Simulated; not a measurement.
Molecular dynamics of CH$_{3}$ClSSn

Input:

```yaml
crystal:
  periodic: [false, false, false]
  atoms:
    - { symbol: C, position_ang: [-0.283304, 0.68381, -0.645732] }
    - { symbol: S, position_ang: [-0.862917, 0.60314, 1.091054] }
    - { symbol: Sn, position_ang: [0.208265, -1.335069, 2.186055] }
    - { symbol: Cl, position_ang: [1.525052, -2.153697, 0.310477] }
    - { symbol: H, position_ang: [0.437956, -0.128341, -0.865539] }
    - { symbol: H, position_ang: [-1.161986, 0.59458, -1.313741] }
    - { symbol: H, position_ang: [0.198135, 1.667678, -0.808274] }
basis:
  gaussian: { orbitals: def2-SVP }
hamiltonian:
  xc: pbe
md:
  timestep: 4.0
  n_steps: 40
  ensemble: nvt_langevin
  temperature: 100.0
  initial_velocities: maxwell_boltzmann
  seed: 356361
  friction: 0.01
scf:
  lower_state_search: "off"
```

Command:

```bash
$ dft run input.yaml --threads 4 --pin off --max-ram 5120MiB --backend cpu --events-out ev --progress --plain --runs-dir out
```

It starts from a relaxed structure.

Output, in part (one step line in 2, the closing report, with atoms numbered from 0):

```
md step     0: t =     0.00 fs  T =    85.7 K  F+E_penalty+E_count = -30258.40860935 eV  E_kin = 0.077556 eV  (16 SCF iters)
md step     2: t =     8.00 fs  T =   299.7 K  F+E_penalty+E_count = -30257.30551489 eV  E_kin = 0.271207 eV  (28 SCF iters)
md step     4: t =    16.00 fs  T =  3986.6 K  F+E_penalty+E_count = -30250.64940538 eV  E_kin = 3.607166 eV  (26 SCF iters)
md step     6: t =    24.00 fs  T =  1365.0 K  F+E_penalty+E_count = -30247.67003328 eV  E_kin = 1.235082 eV  (30 SCF iters)
md step     8: t =    32.00 fs  T = 110446.8 K  F+E_penalty+E_count = -30239.24028156 eV  E_kin = 99.934494 eV  (30 SCF iters)
md step    10: t =    40.00 fs  T = 444058.8 K  F+E_penalty+E_count = -30246.45255630 eV  E_kin = 401.793249 eV  (49 SCF iters)
md step    12: t =    48.00 fs  T = 377863.1 K  F+E_penalty+E_count = -30243.30888879 eV  E_kin = 341.898115 eV  (70 SCF iters)
md step    14: t =    56.00 fs  T = 319003.9 K  F+E_penalty+E_count = -30240.19029296 eV  E_kin = 288.641151 eV  (61 SCF iters)
md step    16: t =    64.00 fs  T = 272862.6 K  F+E_penalty+E_count = -30241.19258059 eV  E_kin = 246.891572 eV  (70 SCF iters)
md step    18: t =    72.00 fs  T = 231539.7 K  F+E_penalty+E_count = -30240.04011872 eV  E_kin = 209.501778 eV  (122 SCF iters)
md step    20: t =    80.00 fs  T = 197716.1 K  F+E_penalty+E_count = -30239.21006502 eV  E_kin = 178.897498 eV  (105 SCF iters)
md step    22: t =    88.00 fs  T = 170526.5 K  F+E_penalty+E_count = -30240.69024435 eV  E_kin = 154.295778 eV  (134 SCF iters)
md step    24: t =    96.00 fs  T = 144635.6 K  F+E_penalty+E_count = -30236.85459805 eV  E_kin = 130.869206 eV  (198 SCF iters)
md step    26: t =   104.00 fs  T = 122188.2 K  F+E_penalty+E_count = -30236.39579903 eV  E_kin = 110.558288 eV  (245 SCF iters)
md step    28: t =   112.00 fs  T = 103033.8 K  F+E_penalty+E_count = -30236.50718289 eV  E_kin = 93.227027 eV  (211 SCF iters)
md step    30: t =   120.00 fs  T = 88278.2 K  F+E_penalty+E_count = -30236.60961329 eV  E_kin = 79.875921 eV  (171 SCF iters)
md step    32: t =   128.00 fs  T = 75210.1 K  F+E_penalty+E_count = -30236.57292431 eV  E_kin = 68.051582 eV  (35 SCF iters)
md step    34: t =   136.00 fs  T = 62991.5 K  F+E_penalty+E_count = -30236.41507931 eV  E_kin = 56.996005 eV  (34 SCF iters)
md step    36: t =   144.00 fs  T = 54456.8 K  F+E_penalty+E_count = -30236.39780719 eV  E_kin = 49.273607 eV  (34 SCF iters)
md step    38: t =   152.00 fs  T = 46683.6 K  F+E_penalty+E_count = -30236.53944566 eV  E_kin = 42.240264 eV  (33 SCF iters)
md step    40: t =   160.00 fs  T = 39796.6 K  F+E_penalty+E_count = -30236.60963760 eV  E_kin = 36.008715 eV  (35 SCF iters)
Total energy: -30236.60974026 eV, -1111.1749128443 hartree
Atom 0 at    12.614008     0.027681     8.560235 Å, force     0.000333    -0.000298    -0.000104 eV/Å
Atom 1 at    -1.582187     0.143393     2.313955 Å, force    -0.009591     0.015147    -0.093889 eV/Å
Atom 2 at     0.221628    -1.281641     2.275633 Å, force    -0.034747     0.001457     0.328517 eV/Å
Atom 3 at     1.320989    -2.001108     0.267987 Å, force     0.044022    -0.016771    -0.234639 eV/Å
Atom 4 at     0.815276     4.012870    -9.184211 Å, force     0.000071     0.000043    -0.000034 eV/Å
Atom 5 at  -152.825206     5.726711  -140.440987 Å, force     0.000001    -0.000001    -0.000000 eV/Å
Atom 6 at    13.486495   -10.320291     5.549693 Å, force    -0.000089     0.000423     0.000149 eV/Å
Dipole moment:     5.075810    -0.079846     5.014337 e Å
```

All steps were run. The temperature shot up to 480000 K, far beyond the bath's, so the integration failed: the time step of 4 fs is too long for the fastest motions that this run met, and the later frames carry no physical meaning.

Parted: C1–S2 1.83 → 15.51 Å, C1–H5 1.11 → 21.68 Å, C1–H6 1.11 → 222.72 Å, C1–H7 1.11 → 10.81 Å. It ends as C + ClSSn + H + H + H. Pairs count as bonded within 1.25 times the sum of covalent radii (0.12 Å more for H–H).

Last frame:

```xyz
7
Properties=species:S:1:pos:R:3
C 12.614 0.028 8.560
S -1.582 0.143 2.314
Sn 0.222 -1.282 2.276
Cl 1.321 -2.001 0.268
H 0.815 4.013 -9.184
H -152.825 5.727 -140.441
H 13.486 -10.320 5.550
```

Time of the run: 92 s on 4 threads of Arm Neoverse N1, with other jobs on the host, peak memory 0.2 GiB.
